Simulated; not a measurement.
Mulliken charges of CH$_{4}$FInO$_{2}$ (`C[O][In]([OH])[F]`) from B3LYP/def2-TZVPP (PBE0-D4/def2-TZVP geometry).

```
atom   x (Å)   y (Å)   z (Å)  charge (e)
  C1  -0.713   0.108   1.571      -0.112
  O2  -0.087   0.996   0.671      -0.484
 In3   0.589   0.402  -1.066       1.088
  O4   0.532  -1.423  -1.802      -0.495
  F5   1.417   1.736  -2.209      -0.476
  H6  -1.637  -0.322   1.166       0.094
  H7  -0.059  -0.718   1.876       0.095
  H8  -0.973   0.678   2.467       0.103
  H9   0.933  -1.458  -2.675       0.188
```

Problem. By hand: the dipole of these point charges (1 e Å = 4.8032 D).

Solution. Σ q r = (-0.259, -0.481, 0.322) e Å, of length 0.634 e Å = 3.05 D.

Problem. How does the dipole of the full density compare? (An estimate is asked.)

Solution. Computed: (-0.149, -0.351, 0.149) e Å, 1.97 D; the point charges give 1.55 times that, at 10° from its direction.

Point charges leave out the atoms' own dipoles, such as those of lone pairs, and Mulliken's split depends on the basis, so the two needn't agree.

B3LYP here is the variant with VWN-RPA as its local correlation; programs differ in this.

Wall times of runs on this molecule (9 atoms): PBE0-D4/def2-TZVPP single point, 2.9 s; PBE0-D4/def2-TZVP relaxation, 34 s; PBE0-D4/def2-TZVP vibrational analysis, 2.3 min. They ran on 4 threads of Arm Neoverse V1. The hosts were shared, so the times are rough. The program was a development build.
